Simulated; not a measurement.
Dispersion coefficients C6 (hartree bohr^6) between ground-configuration atoms and ions, from the Casimir-Polder integral (3/pi) of alpha_A(iw) alpha_B(iw). Method: scalar-relativistic Kohn-Sham, LDA (Slater exchange, Perdew-Wang correlation), spin-unpolarised, spherical densities, finite nucleus; Fermi nuclear charge, rms radius of each element as measured or else 0.836 A^(1/3) + 0.57 fm; computed with a radial shooting solver on a logarithmic mesh with Libxc functionals. Response by self-consistent Sternheimer equations with the Hartree and adiabatic LDA kernel, the relativistic mass of each level held fixed and spin-orbit coupling left out. For heavy and open-shell atoms this level of theory can miss by tens of per cent.

C6,Co,Cl+,Rn,Zn2+,Cd+,Rf+,Pb3+,Eu+,Cf3+
Co,397.4,,,,,,,,
Cl+,115.6,42.45,,,,,,,
Rn,398.1,134.8,440.4,,,,,,
Zn2+,43.78,17.55,54.16,8.118,,,,,
Cd+,211.9,70.76,231.9,29.00,123.1,,,,
Rf+,420.9,133.4,445.7,53.02,236.5,460.5,,,
Pb3+,111.7,43.24,134.9,19.36,71.89,132.8,46.62,,
Eu+,490.6,138.1,479.3,52.95,258.0,513.9,134.8,618.3,
Cf3+,113.1,45.68,140.5,21.07,75.20,137.2,50.30,136.8,54.77

Static polarisabilities (bohr^3): Co ([Ar] 3d7 4s2) 48.27, Cl+ ([Ne] 3s2 3p4) 8.919, Rn ([Rn]) 35.63, Zn2+ ([Ar] 3d10) 2.999, Cd+ ([Kr] 4d10 5s1) 20.57, Rf+ ([Rn] 5f14 6d1 7s2) 44.13, Pb3+ ([Xe] 4f14 5d10 6s1) 8.154, Eu+ ([Xe] 4f7 6s1) 71.57, Cf3+ ([Rn] 5f9) 7.699. The combination rule 2 Ca Cb / ((alpha_b/alpha_a) Ca + (alpha_a/alpha_b) Cb) gives 393.3 for Co-Rn, against 398.1 from the integral.

Run times: 9 timed runs behind this needed 0.28 to 1.4 s of wall time each (median 0.9 s), on one thread (processor not recorded).
